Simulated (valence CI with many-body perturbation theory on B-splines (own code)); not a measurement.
**Level structure of Ra⁵⁶⁺**

Calculated by configuration interaction combined with many-body perturbation theory (CI+MBPT): four valence electrons over a frozen Dirac-Fock core [Ar] 3d10, radial functions for each j: 11 s, 11 p, 10 d, 8 f, 5 g, 2 h, with the one-electron correlation potential Σ1, the two-electron term Σ2, the three-electron term Σ3, Breit, model QED; selected CI, second order for the rest, scaled by the run's own slope (own B-spline code, finite nucleus).

The last digits are not significant, and no measured levels were compared; by estimate large intervals hold to a few tenths of a per cent, small ones and those within an open d or f shell to about a per cent. Among the levels kept, up to 450 cm⁻¹ of a level comes from second order outside the variational space, and about a tenth of that is noise between levels of different J, which matters for small intervals.

Levels 91 to 135 of 184, with energies above the lowest level, (4s^2 4p1/2^2) J=0. "Leading %" is the weight of the configuration and term that name the level; weights of strongly mixed levels are sums over their largest components and can fall short. In the jj column 3d3/2^4 stands for four electrons in 3d with j = 3/2.

| No. | Configuration | Term | J | E (× 10³ cm⁻¹) | Leading % | Second component | Leading jj | g |
| --- | --- | --- | --- | --- | --- | --- | --- | --- |
| 91 | 4p3 4d | 3F° | 4 | 8234.1 | 47 | 23 % 4p3 4d 5D° | 4p1/2^2 4p3/2 4d5/2 (93 %) | 1.242 |
| 92 | 4p4 | 3P | 1 | 8234.5 | 93 | 4 % 4s 4p2 4d 1P | 4p1/2 4p3/2^3 (93 %) | 1.455 |
| 93 | 4s2 4d2 | 3F | 4 | 8236.0 | 45 | 29 % 4s2 4d2 1G | 4s^2 4d5/2^2 (71 %) | 1.142 |
| 94 | 4s2 4d2 | 1D | 2 | 8237.0 | 26 | 22 % 4s2 4d2 3P | 4s^2 4d5/2^2 (52 %) | 1.153 |
| 95 | 4p4 | 1D | 2 | 8242.1 | 39 | 18 % 4p4 3P | 4p1/2 4p3/2^3 (57 %) | 1.150 |
| 96 | 4s 4p 4d2 | 5G° | 3 | 8274.3 | 29 | 20 % 4s 4p 4d2 3F° | 4s 4p1/2 4d3/2^2 (94 %) | 0.991 |
| 97 | 4p3 4d | 3D° | 2 | 8280.8 | 33 | 21 % 4p3 4d 3P° | 4p1/2^2 4p3/2 4d5/2 (91 %) | 1.232 |
| 98 | 4s2 4d2 | 1S | 0 | 8310.1 | 64 | 30 % 4s2 4d2 3P | 4s^2 4d5/2^2 (94 %) |  |
| 99 | 4s 4p 4d2 | 5D° | 0 | 8369.9 | 50 | 42 % 4s 4p 4d2 3P° | 4s 4p1/2 4d3/2^2 (92 %) |  |
| 100 | 4p3 4d | 3D° | 3 | 8377.3 | 38 | 16 % 4p3 4d 1F° | 4p1/2^2 4p3/2 4d5/2 (87 %) | 1.187 |
| 101 | 4p3 4d | 3P° | 1 | 8415.3 | 23 | 20 % 4p3 4d 1P° | 4p1/2^2 4p3/2 4d5/2 (78 %) | 0.992 |
| 102 | 4s 4p 4d2 | 3P° | 1 | 8429.9 | 23 | 19 % 4s 4p 4d2 3D° | 4s 4p1/2 4d3/2^2 (88 %) | 1.166 |
| 103 | 4s 4p 4d2 | 3D° | 1 | 8434.5 | 31 | 27 % 4s 4p 4d2 5F° | 4s 4p1/2 4d3/2^2 (88 %) | 0.774 |
| 104 | 4s 4p 4d2 | 3D° | 2 | 8463.6 | 28 | 22 % 4s 4p 4d2 5F° | 4s 4p1/2 4d3/2^2 (91 %) | 1.148 |
| 105 | 4s 4p2 4d | 3D | 2 | 8615.8 | 25 | 24 % 4s 4p2 4d 5P | 4s 4p3/2^2 4d3/2 (94 %) | 1.390 |
| 106 | 4s 4p 4d2 | 5G° | 3 | 8619.8 | 28 | 16 % 4s 4p 4d2 5F° | 4s 4p1/2 4d3/2 4d5/2 (84 %) | 1.110 |
| 107 | 4s 4p2 4d | 5P | 1 | 8624.3 | 38 | 20 % 4s 4p2 4d 3P | 4s 4p3/2^2 4d3/2 (97 %) | 1.766 |
| 108 | 4s 4p 4d2 | 5G° | 4 | 8635.1 | 29 | 14 % 4s 4p 4d2 3H° | 4s 4p1/2 4d3/2 4d5/2 (82 %) | 1.084 |
| 109 | 4s 4p 4d2 | 5D° | 2 | 8642.3 | 26 | 11 % 4s 4p 4d2 5P° | 4s 4p1/2 4d3/2 4d5/2 (89 %) | 1.215 |
| 110 | 4s 4p2 4d | 5D | 3 | 8643.5 | 24 | 18 % 4s 4p2 4d 3F | 4s 4p3/2^2 4d3/2 (92 %) | 1.307 |
| 111 | 4s 4p 4d2 | 5P° | 1 | 8661.7 | 38 | 33 % 4s 4p 4d2 5D° | 4s 4p1/2 4d3/2 4d5/2 (97 %) | 1.825 |
| 112 | 4s 4p2 4d | 3F | 4 | 8694.6 | 44 | 20 % 4s 4p2 4d 5F | 4s 4p3/2^2 4d3/2 (93 %) | 1.220 |
| 113 | 4s 4p 4d2 | 3H° | 5 | 8705.3 | 24 | 18 % 4s 4p 4d2 3G° | 4s 4p1/2 4d3/2 4d5/2 (77 %) | 1.110 |
| 114 | 4s 4p 4d2 | 3H° | 4 | 8733.6 | 37 | 11 % 4s 4p 4d2 3G° | 4s 4p1/2 4d3/2 4d5/2 (84 %) | 0.964 |
| 115 | 4s 4p 4d2 | 3G° | 3 | 8758.2 | 40 | 11 % 4s 4p 4d2 3F° | 4s 4p1/2 4d3/2 4d5/2 (86 %) | 1.010 |
| 116 | 4s 4p2 4f | 5G° | 2 | 8769.6 | 13 | 10 % 4s 4p 4d2 5D° | 4s 4p1/2 4d3/2 4d5/2 (60 %) | 0.991 |
| 117 | 4s 4p2 4d | 3D | 1 | 8786.8 | 52 | 14 % 4s 4p2 4d 3P | 4s 4p3/2^2 4d3/2 (94 %) | 0.765 |
| 118 | 4s 4p2 4f | 5G° | 3 | 8789.3 | 33 | 16 % 4s 4p2 4f 3D° | 4s 4p1/2 4p3/2 4f5/2 (78 %) | 1.061 |
| 119 | 4s 4p2 4f | 5F° | 1 | 8794.3 | 34 | 19 % 4s 4p 4d2 3D° | 4s 4p1/2 4p3/2 4f5/2 (51 %) | 0.662 |
| 120 | 4s 4p2 4f | 5G° | 4 | 8810.7 | 19 | 13 % 4s 4p2 4f 3F° | 4s 4p1/2 4p3/2 4f5/2 (48 %) | 1.195 |
| 121 | 4s 4p2 4f | 5F° | 2 | 8814.4 | 23 | 12 % 4s 4p2 4f 5G° | 4s 4p1/2 4p3/2 4f5/2 (60 %) | 0.943 |
| 122 | 4s 4p2 4f | 5F° | 1 | 8825.7 | 41 | 20 % 4s 4p 4d2 3D° | 4s 4p1/2 4p3/2 4f5/2 (51 %) | 0.523 |
| 123 | 4s 4p2 4d | 3P | 0 | 8828.5 | 85 | 12 % 4s 4p2 4d 5D | 4s 4p3/2^2 4d3/2 (83 %) |  |
| 124 | 4s 4p 4d2 | 5D° | 3 | 8831.0 | 10 | 8 % 4s 4p 4d2 5F° | 4s 4p1/2 4d3/2 4d5/2 (64 %) | 1.166 |
| 125 | 4s 4p 4d2 | 3P° | 0 | 8831.3 | 47 | 26 % 4s 4p 4d2 1S° | 4s 4p1/2 4d3/2 4d5/2 (91 %) |  |
| 126 | 4s 4p2 4f | 3G° | 4 | 8843.9 | 30 | 27 % 4s 4p2 4f 5G° | 4s 4p1/2 4p3/2 4f5/2 (73 %) | 1.109 |
| 127 | 4s 4p2 4d | 3D | 2 | 8849.7 | 50 | 16 % 4s 4p2 4d 1D | 4s 4p3/2^2 4d3/2 (93 %) | 1.139 |
| 128 | 4s 4p 4d2 | 5D° | 2 | 8861.7 | 16 | 9 % 4s 4p2 4f 3F° | 4s 4p1/2 4d3/2 4d5/2 (75 %) | 1.226 |
| 129 | 4s 4p2 4d | 3F | 3 | 8876.3 | 34 | 26 % 4s 4p2 4d 1F | 4s 4p3/2^2 4d3/2 (94 %) | 1.002 |
| 130 | 4s 4p2 4d | 3D | 1 | 8885.9 | 62 | 16 % 4s 4p2 4d 3P | 4s 4p3/2^2 4d3/2 (95 %) | 0.855 |
| 131 | 4s 4p 4d2 | 3G° | 3 | 8890.8 | 17 | 9 % 4s 4p2 4f 5F° | 4s 4p1/2 4d3/2 4d5/2 (58 %) | 1.053 |
| 132 | 4s 4p2 4f | 5D° | 4 | 8897.9 | 36 | 22 % 4s 4p2 4f 3G° | 4s 4p1/2 4p3/2 4f7/2 (68 %) | 1.237 |
| 133 | 4s 4p2 4d | 3F | 2 | 8901.9 | 30 | 26 % 4s 4p2 4d 3D | 4s 4p3/2^2 4d3/2 (92 %) | 1.023 |
| 134 | 4s 4p2 4f | 5G° | 5 | 8903.3 | 56 | 24 % 4s 4p2 4f 5F° | 4s 4p1/2 4p3/2 4f7/2 (86 %) | 1.255 |
| 135 | 4s 4p2 4f | 3F° | 2 | 8912.7 | 12 | 11 % 4s 4p 4d2 5S° | 4s 4p1/2 4d3/2 4d5/2 (61 %) | 1.269 |

Where two levels of one J and parity lie close, their mixing, g and order are uncertain.

Time and hardware: the calculation behind this took 2.5 min of wall time on one thread of Arm Neoverse V1. The host was shared with other jobs.
